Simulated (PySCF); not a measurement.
# Assignment exercise: C4H11InO

Bonds: In1-O2, O2-C3, O2-C6, C3-C4, C4-C5, C5-C6. In1 carries H15, H16, H17; C3 carries H7, H8; C4 carries H9, H10; C5 carries H11, H12; C6 carries H13, H14.

Level of theory: shieldings: GIAO KT2/pcSseg-1 (def2-TZVP on In), PBE0-D3(BJ)/def2-SVP geometry, in PySCF (one conformer, isolated molecule, averaged over atoms made equivalent by symmetry, fast rotation or ring inversion, scalar relativity only through the core potential).

Shifts are taken against calculated references (same method and geometry level): TMS for 13C (σ = 183.22 ppm), 1H (σ = 31.18 ppm).

Q: Assign these signals to the numbered atoms. 13C{1H} NMR (computed): δ 73.4 (CH2), 25.9 (CH2).

A: 
73.4 → C3/C6, carbon bonded to C, O, 2 H
25.9 → C4/C5, carbon bonded to 2 C, 2 H

Q: Assign these signals to the numbered atoms. 1H NMR (500 MHz, computed): δ 5.65 (s, 3H), 3.79 (t, 4H), 1.89 (m, 4H).

A: 
5.65 → H15/H16/H17, hydrogen on a In bonded to O
3.79 → H7/H8/H13/H14, hydrogen on a carbon bonded to C, O
1.89 → H9/H10/H11/H12, hydrogen on a carbon bonded to 2 C

In is described by an effective core potential, so it has no shielding of its own here; spin–orbit effects on the atoms bonded to it, which can be large, are absent, and the values of these neighbours are rough. Shifts are as computed, not scaled to solution data. Of 1211 compounds with measured shifts, 218 miss one by over three times the rms of a fit or turn the order of signals round; such compounds aren't used in these exercises. Multiplicities follow the n + 1 count of equivalent neighbours, as no J values were calculated; m marks all less simple cases, F and P coupling included.

Run time: the KT2/pcSseg-1 In:def2-TZVP NMR shielding run behind this (17 atoms in its input) took 40 s of wall time on one thread of Arm Neoverse V1, with a peak memory of 1.1 GiB. The host was shared with other jobs.
